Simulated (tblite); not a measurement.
C₆H₅F₂OP.
SMILES with atom numbers: `[CH3:1][C:2](=[O:3])[p:4]1[cH:5][c:6]([F:7])[c:8]([F:9])[cH:10]1` (hydrogens: H11, H12, H13 on C1; H14 on C5; H15 on C10)

Structure optimised with GFN2-xTB, isolated species.

Q: Give the optimised bond lengths and angles.

A: 
```tsv
bond	length (Å)	order
C1–C2	1.494	single
C2=O3	1.193	double
C2–P4	1.887	single
P4–C5, P4–C10	1.794	aromatic
C5–C6, C8–C10	1.348	aromatic
C6–F7, C8–F9	1.336	single
C6–C8	1.443	aromatic
C1–H11, C1–H12, C1–H13	1.089	single
C5–H14, C10–H15	1.075	single
```

Bonds in one row agree within 0.01 Å and their mean is given. Orders are formal, as drawn. A selection of angles:
```tsv
angle	degrees
C1–C2–O3	126.3
C1–C2–P4	114.1
O3–C2–P4	119.4
C2–P4–C5	102.4
C5–P4–C10	91.0
P4–C5–C6	109.4
C5–C6–F7	124.4
C5–C6–C8	114.5
F7–C6–C8	121.1
C6–C8–C10	114.5
F9–C8–C10	124.6
```

Dihedral angles: C1–C2–P4–C5 -45° (synclinal). The mirror-image conformer, all signs reversed, is as good.

P4 (ring phosphorus) is pyramidal (angles 102.4°, 100.5° and 91.0°, sum 294.0°, 0.89 Å off the plane of its three neighbours). The C–C distances run from 1.348 Å (C8–C10, drawn aromatic) to 1.494 Å (C1–C2, drawn single), a spread of 0.146 Å. The 5-membered ring P4–C5–C6–C8–C10 has internal angles of 91.0° to 114.5°; it is slightly puckered (a soft mode that the optimisation may not have finished), 0.05 Å rms from its mean plane, widest ring torsion 9°. Of the pairs four or more bonds apart, C5···H12 is among the closest relative to their van der Waals radii: 2.88 Å, 99 % of the sum of Bondi's values. The C–P distances run from 1.793 Å (P4–C10, drawn aromatic) to 1.887 Å (C2–P4, drawn single), a spread of 0.094 Å.

Point group: C1 (no symmetry element, even within 0.4 Å). Its GFN2-xTB frequencies are all real (lowest 33 cm⁻¹). The numbers are those of one conformer.

The numbers are calculated, not measured.

Wall times with 15 atoms in the input: GFN2-xTB harmonic vibrations run, 0.97 s; GFN2-xTB geometry optimisation, 1.9 s. They ran on one thread of Arm Neoverse N1. Each time covers all that its run computed. The hosts were shared with other jobs, which can slow a run.
